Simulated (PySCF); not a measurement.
**Deuteron quadrupole couplings in `FC(F)(F)C[C@H]1C=C[SiH2][SiH2]1`**

Species: C₅H₉F₃Si₂.
Geometry (GFN2-xTB, Å), atoms numbered from 1 in this order:
```
atom  x, y, z in Å
F1    -3.765    0.526   -0.473
C2    -2.530    0.706    0.032
F3    -2.158    1.944   -0.332
F4    -2.673    0.737    1.366
C5    -1.573   -0.368   -0.426
C6    -0.188   -0.206    0.205
C7     0.613   -1.463    0.017
C8     1.909   -1.481   -0.274
Si9    2.794    0.161   -0.557
Si10   0.806    1.329   -0.432
H11   -2.025   -1.325   -0.146
H12   -1.515   -0.317   -1.515
H13   -0.341   -0.097    1.287
H14    0.062   -2.388    0.167
H15    2.417   -2.432   -0.352
H16    3.515    0.125   -1.835
H17    3.795    0.392    0.492
H18    0.625    2.421    0.525
H19    0.222    1.748   -1.711
```

Level: PBE0/pcSseg-1 (PySCF, non-relativistic); Q(2H) = 0.00286 b; rigid geometry, the same for H and D, with no vibrational averaging.

Question: Rank these positions by the coupling χzz of a deuteron there, largest first.
A. H11 (methylene hydrogen)
B. H14 (vinylic hydrogen)
C. H15 (vinylic hydrogen)
D. H17 (Si–H hydrogen)

Answer: C (224 kHz), B (212 kHz), A (197 kHz), D (108 kHz).

Tabulate Vzz, the asymmetry η and χzz = 234.96 MHz × Q × Vzz for every hydrogen position.

```csv
atom,bonded to,bond length (Å),Vzz (au),η,χzz (kHz)
H11,C5,1.095,0.2925,0.05,197
H12,C5,1.092,0.2977,0.03,200
H13,C6,1.098,0.2930,0.04,197
H14,C7,1.087,0.3152,0.05,212
H15,C8,1.081,0.3329,0.03,224
H16,Si9,1.468,0.1612,0.01,108
H17,Si9,1.468,0.1613,0.01,108
H18,Si10,1.463,0.1649,0.03,111
H19,Si10,1.468,0.1619,0.04,109
```

Average by the element that carries the hydrogen.

on C: 206 kHz over 5 positions, mean bond length 1.090 Å; on Si: 109 kHz over 4 positions, mean bond length 1.467 Å.

How does χzz go with the bond length over the 5 C–H bonds?

A straight-line fit has a slope of -16.9 kHz for each 0.01 Å, with a correlation coefficient of -0.97, over lengths from 1.081 to 1.098 Å. The longer bonds have the smaller couplings here.

One conformer (not necessarily the lowest) at the GFN2-xTB geometry, without solvent, vibrations or thermal averaging. GFN2-xTB bond lengths can be off by several hundredths of an ångström, more for odd bonds, and the gradients follow them. With a basis this small, the couplings can be 20 % off.

The run behind these numbers computed NMR shieldings as well. Time: 60 s; peak memory 1.1 GiB. Hardware: an Arm Neoverse V1 with one thread, no GPU (shared host).
